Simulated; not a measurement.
U III, configuration [Rn] 5f3 7p1 (not the ground configuration). All-electron calculation, scalar-relativistic Kohn-Sham, SCAN, spin-unpolarised, spherical densities, finite nucleus; meta-GGA in the generalised Kohn-Sham scheme; Fermi nuclear charge, rms radius 5.8571 fm. Program: a radial shooting solver on a logarithmic mesh with Libxc functionals.

Normalised radial functions P(r) = r R(r), r in bohr:

r	5s	5p	6s
0.0008851	0.1357	0.0044	0.0608
0.001229	0.1665	0.0074	0.0746
0.001692	0.1999	0.0122	0.0896
0.00233	0.2345	0.0203	0.1051
0.003209	0.2658	0.0335	0.1191
0.004419	0.2862	0.0546	0.1282
0.006135	0.2831	0.0887	0.1268
0.008448	0.2400	0.1385	0.1074
0.01163	0.1403	0.2076	0.0627
0.01602	-0.0232	0.2922	-0.0106
0.02224	-0.2336	0.3741	-0.1049
0.03063	-0.4029	0.4017	-0.1805
0.04218	-0.4036	0.3051	-0.1801
0.05809	-0.1237	0.0306	-0.0535
0.08	0.3525	-0.3520	0.1600
0.111	0.6121	-0.5587	0.2717
0.1529	0.1845	-0.2344	0.0709
0.2106	-0.6461	0.4868	-0.2983
0.29	-0.7741	0.7849	-0.3116
0.4026	0.3120	0.0210	0.2207
0.5544	1.3830	-1.0822	0.5559
0.7635	1.3099	-1.3619	0.0575
1.052	0.5812	-0.7981	-0.7581
1.448	0.1256	-0.2445	-0.9828
2.01	0.0112	-0.0350	-0.6024
2.768	0.0004	-0.0021	-0.1967
3.812	0.0000	0.0000	-0.0310
5.25	0.0000	0.0000	-0.0021
7.288	0.0000	0.0000	0.0000
10.04	0.0000	0.0000	0.0000
13.82	0.0000	0.0000	0.0000

5s: eigenvalue -329.93 eV, 4 radial nodes at r = 0.0154, 0.0635, 0.164, 0.374 bohr, <r> = 0.668 bohr, 90 % of the charge inside 0.942 bohr. 5p: eigenvalue -226.53 eV, 3 radial nodes at r = 0.0597, 0.171, 0.405 bohr, <r> = 0.751 bohr, 90 % of the charge inside 1.07 bohr. 6s: eigenvalue -64.581 eV, 5 radial nodes at r = 0.0154, 0.0632, 0.163, 0.358, 0.781 bohr, <r> = 1.47 bohr, 90 % of the charge inside 2.09 bohr.

Time and hardware: the run behind this took 0.17 s of wall time on one thread (processor not recorded).
